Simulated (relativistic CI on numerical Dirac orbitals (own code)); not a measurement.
## No28+: q coefficients and field-shift factors

Calculated at this level of theory: Dirac-Coulomb-Breit CI, orbitals from a KLI potential per configuration, derivatives by finite differences, unscaled Slater integrals, QED left out (own radial code, finite nucleus).

Configuration list (outside the closed core [Kr] 4d10 4f14): 5s2 5p6 5d6, 5s2 5p6 5d5 5f, 5s2 5p4 5d8, 5s2 5p6 5d5 6s, 5s 5p6 5d7, 5s2 5p6 5d4 6s2, 5p6 5d8, 5s 5p6 5d6 6s. Levels of other configurations are missing.

With x = (α/α₀)² − 1 an excitation energy changes as ω = ω₀ + qx; K = 2q/ω₀ is the relative enhancement. Terms are leading LS components, so labels can repeat. The field-shift factor is F = δν/δ⟨r²⟩ for the transition from the lowest level.

Lowest level 5s2 5p6 5d6 3F_4.

```
           Level  ω₀ (cm⁻¹)  q (cm⁻¹)      K  F (GHz/fm²)
5s2 5p6 5d6 3P_2      15219      1450  0.191        -2.12
5s2 5p6 5d6 3P_0      53652      9433  0.352         3.63
5s2 5p6 5d6 5D_3     149019    170200   2.28           33
5s2 5p6 5d6 5D_4     154071    164900   2.14           33
5s2 5p6 5d6 5D_1     158330    170200   2.15         33.4
5s2 5p6 5d6 3G_5     175114    165400   1.89         33.3
5s2 5p6 5d6 3H_6     177809    165300   1.86         33.5
5s2 5p6 5d6 3F_2     186050    167500    1.8         29.9
5s2 5p6 5d6 3D_3     190633    167900   1.76         34.6
5s2 5p6 5d6 3P_0     208871    163700   1.57         34.3
5s2 5p6 5d6 3P_1     218876    170700   1.56         35.2
5s2 5p6 5d6 3D_2     221045    175000   1.58         36.6
5s2 5p6 5d6 1G_4     222201    170800   1.54         35.5
5s2 5p6 5d6 3F_3     225618    166800   1.48         34.6
5s2 5p6 5d6 5D_2     311582    336900   2.16         63.1
5s2 5p6 5d6 5D_0     317346    333800    2.1         67.9
5s2 5p6 5d6 3H_4     329099    334400   2.03         64.7
5s2 5p6 5d6 5D_3     334285    332400   1.99           65
5s2 5p6 5d6 3H_5     341030    335200   1.97         66.4
5s2 5p6 5d6 1I_6     351955    333800    1.9         67.1
5s2 5p6 5d6 3F_3     352742    336900   1.91         67.6
5s2 5p6 5d6 3D_1     355367    331100   1.86         65.4
5s2 5p6 5d6 1G_4     364886    332000   1.82         67.9
```

At this charge energies of transitions that change n are usually good to better than 1 %, and those within a shell (Δn = 0) to a few per cent. Terms inside the open d or f shell come out 10 to 20 % too wide with unscaled integrals.
